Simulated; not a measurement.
Th7+, configuration [Hg] 6p3.

Method: scalar-relativistic Kohn-Sham, r2SCAN, spin-polarised, spherical densities, finite nucleus; open shells are filled with parallel spins first (spin-orbit coupling, left out, can overturn this in heavy ions); meta-GGA in the generalised Kohn-Sham scheme; Fermi nuclear charge, rms radius 5.7848 fm; computed with a radial shooting solver on a logarithmic mesh with Libxc functionals.

Energy parts (hartree):
total: -26426.2727
kinetic: 30773.1908
electron-nucleus: -66374.7810
Hartree: 9626.6558
exchange-correlation: -451.3383

Orbitals (lengths in bohr, moments of r in powers of bohr; <r^-3> diverges for s and p1/2; r(90%) holds 90 % of the orbital's charge):
orbital	occ.	eigenvalue (hartree)	r(90%)	<r^-3>
1s up	1	-4046.706	0.0261	-
1s down	1	-4046.698	0.0261	-
2s up	1	-754.1119	0.0924	-
2s down	1	-754.1103	0.0924	-
2p up	3	-631.8467	0.0897	43300
2p down	3	-631.8418	0.0897	43300
3s up	1	-191.7127	0.224	-
3s down	1	-191.7098	0.224	-
3p up	3	-157.4427	0.234	10440
3p down	3	-157.4389	0.234	10440
3d up	5	-126.5439	0.220	1179
3d down	5	-126.5398	0.220	1179
4s up	1	-50.67681	0.474	-
4s down	1	-50.66918	0.474	-
4p up	3	-39.42678	0.514	2708
4p down	3	-39.41921	0.514	2708
4d up	5	-27.67284	0.548	277.8
4d down	5	-27.66421	0.548	277.9
4f up	7	-15.11047	0.575	61.11
4f down	7	-15.10111	0.575	61.14
5s up	1	-13.42108	0.985	-
5s down	1	-13.40035	0.986	-
5p up	3	-9.98594	1.11	617.8
5p down	3	-9.97144	1.11	615.9
5d up	5	-6.22819	1.34	51.72
5d down	5	-6.20523	1.33	52.12
6s up	1	-4.42859	2.06	-
6s down	1	-4.26997	2.03	-
6p up	3	-3.47006	2.36	133.9
6p down	0	-3.28069	2.36	138.8

The highest occupied level is 6p up at -94.425 eV. The spin density at the nucleus is -68.04 e/bohr^3 (1s -7.06, 2s 3.24, 3s 4.69, 4s 4.47, 5s 15.87, 6s -89.25). For comparison, the ionisation energy in NIST's Atomic Spectra Database is 95 eV (theoretical). In exact Kohn-Sham theory the highest level is minus the ionisation energy, but local and semilocal functionals leave it too shallow, through self-interaction and a potential that decays too fast; potentials with the right tail come closer. The electron density at the nucleus is 5.726e+06 e/bohr^3 (large components only). Spin moment in Bohr magnetons: 3.

Timing: the calculation behind this took 0.35 s (wall time) on one thread (processor not recorded).
